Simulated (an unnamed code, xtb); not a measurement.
Isomers of CMgNSi in order of energy

4 gas-phase structures of CMgNSi, found in a search over its isomers (lower ones may exist). Each was relaxed with GFN2-xTB:

A. a doublet given by its coordinates
B. `[Mg][N]=C=[Si]`, a doublet
C. `[C]1=N[Si][Mg]1`, a doublet
D. a doublet given by its coordinates

A (Å):

```yaml
atoms:
  - { symbol: C, position_ang: [-2.5134, -0.4136, -0.1566] }
  - { symbol: Mg, position_ang: [-4.2565, 1.3435, 0.0527] }
  - { symbol: N, position_ang: [-2.2112, -0.6422, -1.2607] }
  - { symbol: Si, position_ang: [-2.9951, -0.0504, 1.6134] }
```

Close contacts (Å): C1–Mg2 2.48, C1–N3 1.17, C1–Si4 1.87, Mg2–Si4 2.44.

D (Å):

```xyz
4

C     0.4757   -0.2419   -0.4462
Mg   -1.1768    0.5265    1.6068
N     0.0208    0.8060   -0.1129
Si   -0.1575   -1.5789    0.7945
```

Close contacts (Å): C1–N3 1.19, C1–Si4 1.93, Mg2–N3 2.11, Mg2–Si4 2.48.

Task: Which do you expect lowest at r2SCAN-D4/def2-SVP, and how would the others follow?

Result: Calculated order at r2SCAN-D4/def2-SVP: A (0.0), B (2.0), D (14.4), C (20.4) kcal/mol.

Energies above the lowest of each column, in kcal/mol:

```csv
structure,GFN2-xTB,HF/STO-3G,r2SCAN-D4/def2-SVP
A,0.0,0.0,0.0
B,24.5,19.4,2.0
D,3.9,21.1,14.4
C,2.2,26.2,20.4
```

Every level run on A puts it lowest or level with the lowest. Some further structures that were screened fall inside this span and aren't listed. Frequencies (B3LYP-D3(BJ)/def2-SVP) were run for B alone. Open shells are spin-unrestricted, some with notable spin contamination.

Over these structures GFN2-xTB departs from r2SCAN-D4/def2-SVP by 12.8 kcal/mol on average once a common shift is removed. The r2SCAN-D4/def2-SVP energy: about 7.9 s on a shared host (unnamed code, xtb 6.7.1).

Hardware used for the timed runs behind this: one thread of Intel Xeon at 2.5 GHz (Skylake/Cascade Lake). The machines were shared with other jobs.
